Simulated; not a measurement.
**Molecular dynamics of Cl$_{2}$H$_{2}$OSn**

Input:

```yaml
crystal:
  periodic: [false, false, false]
  atoms:
    - { symbol: Sn, position_ang: [-0.157937, 0.080028, -0.063735] }
    - { symbol: O, position_ang: [-0.466272, 0.210711, 1.883072] }
    - { symbol: H, position_ang: [-0.138638, -0.55934, 2.371145] }
    - { symbol: Cl, position_ang: [2.152663, -0.175138, -0.456551] }
    - { symbol: H, position_ang: [-0.78221, 1.489491, -0.787393] }
    - { symbol: Cl, position_ang: [-1.199105, -1.873952, -0.873837] }
basis:
  gaussian: { orbitals: def2-SVP }
hamiltonian:
  xc: b3lyp
md:
  timestep: 0.5
  n_steps: 150
  ensemble: nve
  temperature: 700.0
  initial_velocities: maxwell_boltzmann
  seed: 7929
```

Run as:

```bash
$ dft run input.yaml --threads 1 --pin off --max-ram 2048MiB --backend cpu --events-out ev --progress --plain --runs-dir out
```

It starts from a relaxed structure.

Output, in part (one step line in 2, the closing report, with atoms numbered from 0):

```
md step     0: t =     0.00 fs  T =   700.0 K  F+E_penalty+E_count = -32951.95771195 eV  E_kin = 0.361928 eV  conserved = -32951.59578395 eV  (25 SCF iters)
md step     2: t =     1.00 fs  T =   606.9 K  F+E_penalty+E_count = -32951.90795793 eV  E_kin = 0.313770 eV  conserved = -32951.59418783 eV  (30 SCF iters)
md step     4: t =     2.00 fs  T =   461.5 K  F+E_penalty+E_count = -32951.83130588 eV  E_kin = 0.238615 eV  conserved = -32951.59269051 eV  (32 SCF iters)
md step     6: t =     3.00 fs  T =   433.2 K  F+E_penalty+E_count = -32951.81661903 eV  E_kin = 0.223981 eV  conserved = -32951.59263843 eV  (32 SCF iters)
md step     8: t =     4.00 fs  T =   527.5 K  F+E_penalty+E_count = -32951.86681969 eV  E_kin = 0.272716 eV  conserved = -32951.59410407 eV  (31 SCF iters)
md step    10: t =     5.00 fs  T =   579.8 K  F+E_penalty+E_count = -32951.89549261 eV  E_kin = 0.299761 eV  conserved = -32951.59573199 eV  (31 SCF iters)
md step    12: t =     6.00 fs  T =   450.8 K  F+E_penalty+E_count = -32951.82693747 eV  E_kin = 0.233056 eV  conserved = -32951.59388167 eV  (28 SCF iters)
md step    14: t =     7.00 fs  T =   348.0 K  F+E_penalty+E_count = -32951.77164077 eV  E_kin = 0.179940 eV  conserved = -32951.59170103 eV  (29 SCF iters)
md step    16: t =     8.00 fs  T =   457.7 K  F+E_penalty+E_count = -32951.83149294 eV  E_kin = 0.236633 eV  conserved = -32951.59486012 eV  (25 SCF iters)
md step    18: t =     9.00 fs  T =   498.6 K  F+E_penalty+E_count = -32951.85339119 eV  E_kin = 0.257814 eV  conserved = -32951.59557760 eV  (30 SCF iters)
md step    20: t =    10.00 fs  T =   360.2 K  F+E_penalty+E_count = -32951.77986510 eV  E_kin = 0.186262 eV  conserved = -32951.59360332 eV  (31 SCF iters)
md step    22: t =    11.00 fs  T =   232.9 K  F+E_penalty+E_count = -32951.71281480 eV  E_kin = 0.120424 eV  conserved = -32951.59239091 eV  (32 SCF iters)
md step    24: t =    12.00 fs  T =   256.1 K  F+E_penalty+E_count = -32951.72526951 eV  E_kin = 0.132407 eV  conserved = -32951.59286243 eV  (32 SCF iters)
md step    26: t =    13.00 fs  T =   374.2 K  F+E_penalty+E_count = -32951.78823390 eV  E_kin = 0.193488 eV  conserved = -32951.59474608 eV  (31 SCF iters)
md step    28: t =    14.00 fs  T =   389.9 K  F+E_penalty+E_count = -32951.79714824 eV  E_kin = 0.201594 eV  conserved = -32951.59555418 eV  (27 SCF iters)
md step    30: t =    15.00 fs  T =   264.0 K  F+E_penalty+E_count = -32951.72899537 eV  E_kin = 0.136490 eV  conserved = -32951.59250567 eV  (28 SCF iters)
md step    32: t =    16.00 fs  T =   288.2 K  F+E_penalty+E_count = -32951.74160650 eV  E_kin = 0.148987 eV  conserved = -32951.59261956 eV  (28 SCF iters)
md step    34: t =    17.00 fs  T =   450.4 K  F+E_penalty+E_count = -32951.82861279 eV  E_kin = 0.232871 eV  conserved = -32951.59574171 eV  (28 SCF iters)
md step    36: t =    18.00 fs  T =   447.4 K  F+E_penalty+E_count = -32951.82627475 eV  E_kin = 0.231332 eV  conserved = -32951.59494251 eV  (27 SCF iters)
md step    38: t =    19.00 fs  T =   316.5 K  F+E_penalty+E_count = -32951.75666796 eV  E_kin = 0.163635 eV  conserved = -32951.59303265 eV  (28 SCF iters)
md step    40: t =    20.00 fs  T =   258.9 K  F+E_penalty+E_count = -32951.72629559 eV  E_kin = 0.133867 eV  conserved = -32951.59242826 eV  (29 SCF iters)
md step    42: t =    21.00 fs  T =   346.6 K  F+E_penalty+E_count = -32951.77262555 eV  E_kin = 0.179213 eV  conserved = -32951.59341291 eV  (28 SCF iters)
md step    44: t =    22.00 fs  T =   465.6 K  F+E_penalty+E_count = -32951.83603671 eV  E_kin = 0.240758 eV  conserved = -32951.59527858 eV  (28 SCF iters)
md step    46: t =    23.00 fs  T =   430.6 K  F+E_penalty+E_count = -32951.81767500 eV  E_kin = 0.222622 eV  conserved = -32951.59505329 eV  (27 SCF iters)
md step    48: t =    24.00 fs  T =   302.3 K  F+E_penalty+E_count = -32951.74833675 eV  E_kin = 0.156317 eV  conserved = -32951.59201926 eV  (28 SCF iters)
md step    50: t =    25.00 fs  T =   357.8 K  F+E_penalty+E_count = -32951.77844766 eV  E_kin = 0.184991 eV  conserved = -32951.59345630 eV  (28 SCF iters)
md step    52: t =    26.00 fs  T =   472.7 K  F+E_penalty+E_count = -32951.84011968 eV  E_kin = 0.244397 eV  conserved = -32951.59572241 eV  (28 SCF iters)
md step    54: t =    27.00 fs  T =   407.3 K  F+E_penalty+E_count = -32951.80506968 eV  E_kin = 0.210607 eV  conserved = -32951.59446305 eV  (28 SCF iters)
md step    56: t =    28.00 fs  T =   257.6 K  F+E_penalty+E_count = -32951.72599330 eV  E_kin = 0.133171 eV  conserved = -32951.59282249 eV  (29 SCF iters)
md step    58: t =    29.00 fs  T =   202.9 K  F+E_penalty+E_count = -32951.69736252 eV  E_kin = 0.104882 eV  conserved = -32951.59248069 eV  (29 SCF iters)
md step    60: t =    30.00 fs  T =   283.7 K  F+E_penalty+E_count = -32951.74027547 eV  E_kin = 0.146666 eV  conserved = -32951.59360926 eV  (29 SCF iters)
md step    62: t =    31.00 fs  T =   371.3 K  F+E_penalty+E_count = -32951.78731324 eV  E_kin = 0.191955 eV  conserved = -32951.59535802 eV  (28 SCF iters)
md step    64: t =    32.00 fs  T =   301.6 K  F+E_penalty+E_count = -32951.75054442 eV  E_kin = 0.155943 eV  conserved = -32951.59460131 eV  (27 SCF iters)
md step    66: t =    33.00 fs  T =   188.0 K  F+E_penalty+E_count = -32951.68905099 eV  E_kin = 0.097220 eV  conserved = -32951.59183078 eV  (28 SCF iters)
md step    68: t =    34.00 fs  T =   278.6 K  F+E_penalty+E_count = -32951.73796377 eV  E_kin = 0.144027 eV  conserved = -32951.59393701 eV  (28 SCF iters)
md step    70: t =    35.00 fs  T =   386.8 K  F+E_penalty+E_count = -32951.79572962 eV  E_kin = 0.200007 eV  conserved = -32951.59572288 eV  (27 SCF iters)
md step    72: t =    36.00 fs  T =   309.7 K  F+E_penalty+E_count = -32951.75431723 eV  E_kin = 0.160119 eV  conserved = -32951.59419864 eV  (32 SCF iters)
md step    74: t =    37.00 fs  T =   176.2 K  F+E_penalty+E_count = -32951.68377264 eV  E_kin = 0.091102 eV  conserved = -32951.59267028 eV  (32 SCF iters)
md step    76: t =    38.00 fs  T =   156.8 K  F+E_penalty+E_count = -32951.67358206 eV  E_kin = 0.081054 eV  conserved = -32951.59252818 eV  (24 SCF iters)
md step    78: t =    39.00 fs  T =   268.2 K  F+E_penalty+E_count = -32951.73251532 eV  E_kin = 0.138673 eV  conserved = -32951.59384210 eV  (32 SCF iters)
md step    80: t =    40.00 fs  T =   361.7 K  F+E_penalty+E_count = -32951.78256344 eV  E_kin = 0.187032 eV  conserved = -32951.59553131 eV  (31 SCF iters)
md step    82: t =    41.00 fs  T =   284.4 K  F+E_penalty+E_count = -32951.74131909 eV  E_kin = 0.147038 eV  conserved = -32951.59428105 eV  (31 SCF iters)
md step    84: t =    42.00 fs  T =   191.5 K  F+E_penalty+E_count = -32951.69081224 eV  E_kin = 0.099036 eV  conserved = -32951.59177643 eV  (32 SCF iters)
md step    86: t =    43.00 fs  T =   302.2 K  F+E_penalty+E_count = -32951.75060640 eV  E_kin = 0.156227 eV  conserved = -32951.59437909 eV  (32 SCF iters)
md step    88: t =    44.00 fs  T =   386.4 K  F+E_penalty+E_count = -32951.79544134 eV  E_kin = 0.199790 eV  conserved = -32951.59565146 eV  (28 SCF iters)
md step    90: t =    45.00 fs  T =   286.9 K  F+E_penalty+E_count = -32951.74221265 eV  E_kin = 0.148321 eV  conserved = -32951.59389202 eV  (31 SCF iters)
md step    92: t =    46.00 fs  T =   164.8 K  F+E_penalty+E_count = -32951.67767601 eV  E_kin = 0.085186 eV  conserved = -32951.59249002 eV  (32 SCF iters)
md step    94: t =    47.00 fs  T =   178.8 K  F+E_penalty+E_count = -32951.68505604 eV  E_kin = 0.092427 eV  conserved = -32951.59262891 eV  (24 SCF iters)
md step    96: t =    48.00 fs  T =   311.9 K  F+E_penalty+E_count = -32951.75553336 eV  E_kin = 0.161252 eV  conserved = -32951.59428183 eV  (32 SCF iters)
md step    98: t =    49.00 fs  T =   383.1 K  F+E_penalty+E_count = -32951.79382188 eV  E_kin = 0.198062 eV  conserved = -32951.59575955 eV  (31 SCF iters)
md step   100: t =    50.00 fs  T =   276.2 K  F+E_penalty+E_count = -32951.73633505 eV  E_kin = 0.142813 eV  conserved = -32951.59352220 eV  (32 SCF iters)
md step   102: t =    51.00 fs  T =   230.5 K  F+E_penalty+E_count = -32951.71115189 eV  E_kin = 0.119187 eV  conserved = -32951.59196486 eV  (32 SCF iters)
md step   104: t =    52.00 fs  T =   378.5 K  F+E_penalty+E_count = -32951.79090748 eV  E_kin = 0.195709 eV  conserved = -32951.59519816 eV  (32 SCF iters)
md step   106: t =    53.00 fs  T =   424.1 K  F+E_penalty+E_count = -32951.81467208 eV  E_kin = 0.219267 eV  conserved = -32951.59540491 eV  (31 SCF iters)
md step   108: t =    54.00 fs  T =   302.0 K  F+E_penalty+E_count = -32951.74954596 eV  E_kin = 0.156126 eV  conserved = -32951.59342026 eV  (32 SCF iters)
md step   110: t =    55.00 fs  T =   208.1 K  F+E_penalty+E_count = -32951.69997954 eV  E_kin = 0.107588 eV  conserved = -32951.59239172 eV  (32 SCF iters)
md step   112: t =    56.00 fs  T =   261.7 K  F+E_penalty+E_count = -32951.72833094 eV  E_kin = 0.135327 eV  conserved = -32951.59300350 eV  (32 SCF iters)
md step   114: t =    57.00 fs  T =   391.2 K  F+E_penalty+E_count = -32951.79715926 eV  E_kin = 0.202271 eV  conserved = -32951.59488875 eV  (32 SCF iters)
md step   116: t =    58.00 fs  T =   399.7 K  F+E_penalty+E_count = -32951.80220010 eV  E_kin = 0.206647 eV  conserved = -32951.59555353 eV  (28 SCF iters)
md step   118: t =    59.00 fs  T =   260.9 K  F+E_penalty+E_count = -32951.72744611 eV  E_kin = 0.134901 eV  conserved = -32951.59254525 eV  (29 SCF iters)
md step   120: t =    60.00 fs  T =   261.8 K  F+E_penalty+E_count = -32951.72811169 eV  E_kin = 0.135347 eV  conserved = -32951.59276499 eV  (28 SCF iters)
md step   122: t =    61.00 fs  T =   382.9 K  F+E_penalty+E_count = -32951.79368807 eV  E_kin = 0.197979 eV  conserved = -32951.59570927 eV  (27 SCF iters)
md step   124: t =    62.00 fs  T =   338.6 K  F+E_penalty+E_count = -32951.76995378 eV  E_kin = 0.175095 eV  conserved = -32951.59485835 eV  (27 SCF iters)
md step   126: t =    63.00 fs  T =   176.3 K  F+E_penalty+E_count = -32951.68408769 eV  E_kin = 0.091135 eV  conserved = -32951.59295242 eV  (29 SCF iters)
md step   128: t =    64.00 fs  T =    98.4 K  F+E_penalty+E_count = -32951.64319504 eV  E_kin = 0.050857 eV  conserved = -32951.59233821 eV  (25 SCF iters)
md step   130: t =    65.00 fs  T =   177.7 K  F+E_penalty+E_count = -32951.68521785 eV  E_kin = 0.091878 eV  conserved = -32951.59333963 eV  (29 SCF iters)
md step   132: t =    66.00 fs  T =   298.2 K  F+E_penalty+E_count = -32951.74945016 eV  E_kin = 0.154191 eV  conserved = -32951.59525922 eV  (27 SCF iters)
md step   134: t =    67.00 fs  T =   268.6 K  F+E_penalty+E_count = -32951.73395166 eV  E_kin = 0.138877 eV  conserved = -32951.59507466 eV  (28 SCF iters)
md step   136: t =    68.00 fs  T =   146.0 K  F+E_penalty+E_count = -32951.66749993 eV  E_kin = 0.075506 eV  conserved = -32951.59199383 eV  (28 SCF iters)
md step   138: t =    69.00 fs  T =   211.6 K  F+E_penalty+E_count = -32951.70279540 eV  E_kin = 0.109399 eV  conserved = -32951.59339644 eV  (27 SCF iters)
md step   140: t =    70.00 fs  T =   345.0 K  F+E_penalty+E_count = -32951.77402017 eV  E_kin = 0.178368 eV  conserved = -32951.59565167 eV  (28 SCF iters)
md step   142: t =    71.00 fs  T =   308.8 K  F+E_penalty+E_count = -32951.75401561 eV  E_kin = 0.159658 eV  conserved = -32951.59435804 eV  (27 SCF iters)
md step   144: t =    72.00 fs  T =   202.5 K  F+E_penalty+E_count = -32951.69745113 eV  E_kin = 0.104719 eV  conserved = -32951.59273173 eV  (28 SCF iters)
md step   146: t =    73.00 fs  T =   204.2 K  F+E_penalty+E_count = -32951.69804430 eV  E_kin = 0.105582 eV  conserved = -32951.59246257 eV  (22 SCF iters)
md step   148: t =    74.00 fs  T =   345.8 K  F+E_penalty+E_count = -32951.77246113 eV  E_kin = 0.178777 eV  conserved = -32951.59368395 eV  (28 SCF iters)
md step   150: t =    75.00 fs  T =   487.1 K  F+E_penalty+E_count = -32951.84732975 eV  E_kin = 0.251842 eV  conserved = -32951.59548821 eV  (25 SCF iters)
Total energy: -32951.84756959 eV, -1210.9580626178 hartree
Atom 0 at    -0.171749     0.045707    -0.028689 Å, force     0.727046     0.910920    -1.536507 eV/Å
Atom 1 at    -0.458610     0.379018     1.869115 Å, force     0.029197    -0.617761     0.746412 eV/Å
Atom 2 at    -0.213690    -0.418180     2.377188 Å, force    -0.115545     0.372962     0.087117 eV/Å
Atom 3 at     2.196217    -0.158553    -0.498882 Å, force    -0.731057    -0.020567     0.253962 eV/Å
Atom 4 at    -0.777982     1.447035    -0.878368 Å, force     0.170955    -0.404669     0.301279 eV/Å
Atom 5 at    -1.197851    -1.854375    -0.940149 Å, force    -0.080596    -0.240885     0.147738 eV/Å
Dipole moment:    -0.192184     0.028606     0.187032 e Å
```

All steps were run. The conserved energy stayed within 0.69 meV per atom of its start (net change 0.049 meV per atom), so the integration is sound. A run of 0.075 ps of so small a system gives no equilibrium averages.

The same pairs are bonded in the first frame and the last. Pairs count as bonded within 1.25 times the sum of covalent radii (0.12 Å more for H–H).

Last frame:

```xyz
6
Properties=species:S:1:pos:R:3
Sn -0.172 0.046 -0.029
O -0.459 0.379 1.869
H -0.214 -0.418 2.377
Cl 2.196 -0.159 -0.499
H -0.778 1.447 -0.878
Cl -1.198 -1.854 -0.940
```

The run took 11 min on 1 thread of Arm Neoverse V1, on a shared host, peak memory 0.19 GiB.
